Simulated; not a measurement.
Fr, 87 electrons, occupied as [Rn] 7s1. Calculated with a radial shooting solver on a logarithmic mesh with Libxc functionals: Dirac Kohn-Sham, PBE, spin-unpolarised, spherical densities, finite nucleus; Fermi nuclear charge, rms radius 5.6951 fm.

Radial electron density D(r) = 4 pi r^2 rho(r):

r (bohr),D(r) (e/bohr)
0.003003,66.29
0.003524,77.54
0.004168,89.89
0.004892,101.6
0.005787,112.9
0.006791,121.9
0.008033,128.5
0.009427,131.1
0.01115,130.0
0.01319,125.6
0.01548,120.1
0.01831,116.0
0.02149,116.5
0.02542,124.0
0.02983,137.1
0.03529,153.0
0.04141,164.0
0.04899,164.9
0.05795,154.2
0.068,140.1
0.08044,132.7
0.0944,139.1
0.1117,153.6
0.131,158.5
0.155,142.5
0.1819,114.8
0.2152,95.25
0.2546,98.13
0.2987,109.3
0.3534,106.7
0.4147,85.26
0.4906,57.45
0.5757,40.50
0.681,33.82
0.7991,30.26
0.9453,24.08
1.118,16.71
1.312,11.38
1.552,8.189
1.822,6.355
2.155,4.651
2.529,3.070
2.992,1.728
3.511,0.9194
4.153,0.4898
4.912,0.3018
5.765,0.2072
6.819,0.1302
8.003,0.07091
9.467,0.03005
11.11,0.01032
13.14,0.002452
15.42,0.0004441

D(r) has 4 maxima, at r = 0.00973, 0.0456, 0.127, 0.318 bohr, and minima at 0.0195, 0.0804, 0.228 bohr, inside which lie 2.04, 10.93, 30.10 electrons.

Time and hardware: the run behind this needed 0.24 s of wall time on one thread (processor not recorded).
